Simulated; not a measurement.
Reactions of CH6F2Si2, SMILES `C[Si](F)(F)[SiH3]`.

Computed with an electronic-structure code on PBE0-D4/def2-TZVP structures; ΔE is electronic, products minus reactants. CCSD(T)/CBS is the MP2 limit (def2-TZVPP, def2-QZVPP) plus CCSD(T) − MP2 in def2-TZVPP, frozen cores. This one scheme is used for every species. DFT in def2-TZVPP. For Br, Ga outer-core shells are correlated without core-valence functions, which leaves a few kJ/mol of doubt a bond. Scalar relativity is left out up to krypton. Each species was taken in one conformer, which may not be the lowest. Close contacts that the SMILES don't draw, and that count in the energies: S···Al 2.54 Å in `[AlH2][O]CS`.

```csv
reaction,CCSD/CBS(def2) (eV),r2SCAN-D4 (eV)
`C[Si](F)(F)[SiH3]` + `[F][Ga]([F])[Cl]` → `C[Si](F)(F)Cl` + `[F][Ga]([F])[SiH3]`,-0.60,-0.59
`C[Si](F)(F)[SiH3]` + `C[SiH2][B](N)[AlH2]` → `N[Si](F)(F)[SiH3]` + `C[SiH2][B](C)[AlH2]`,0.73,0.75
`C[Si](F)(F)[SiH3]` + `BC=C=O` → `B[Si](C)(F)[SiH3]` + `O=C=CF`,4.37,4.38
`C[Si](F)(F)[SiH3]` + `[AlH2][O]CS` → `C[Si](F)(F)[O][AlH2]` + `[SiH3]CS`,-2.41,-2.11
`C[Si](F)(F)[SiH3]` + `O=C[SiH2]F` → `F[Si](F)(F)[SiH3]` + `C[SiH2]C=O`,-0.24,-0.26
`C[Si](F)(F)[SiH3]` + HBr → `F[Si](F)([SiH3])Br` + CH₄,-1.01,-1.03
`C[Si](F)(F)[SiH3]` + `N#CO` → `N#CO[SiH3]` + `C[SiH](F)F`,-1.11,-0.98
`C[Si](F)(F)[SiH3]` + `O[SiH](F)F` → `O[SiH](F)[SiH3]` + `C[Si](F)(F)F`,0.00,0.00
`C[Si](F)(F)[SiH3]` + `O=C[SiH](O)Cl` → `O=C[SiH](Cl)O[SiH3]` + `C[SiH](F)F`,-1.24,-1.09
`C[Si](F)(F)[SiH3]` + `O[Si]1(Cl)CO1` → `[SiH3]O[Si]1(Cl)CO1` + `C[SiH](F)F`,-1.23,-1.09
```

(1) Give the CCSD(T)/CBS values in the same order. (Best estimate.)

Largest T1 diagnostic: 0.017, for `BC=C=O`.

Answers

(1) The calculation gave: -0.60, 0.76, 4.37, -2.33, -0.24, -1.01, -1.08, 0.01, -1.20, -1.19 eV.

Wall-clock times of runs on species here (2 to 15 atoms): PBE0-D4/def2-TZVPP single point (29 runs), 0.25 to 5.5 s each; PBE0-D4/def2-TZVP vibrational analysis (24 runs), 1.7 s to 5 min each. They ran on 2 to 4 threads of various AMD EPYC, Arm Neoverse and Intel Xeon processors (where recorded). Some hosts were shared with other jobs. The program was a development build.
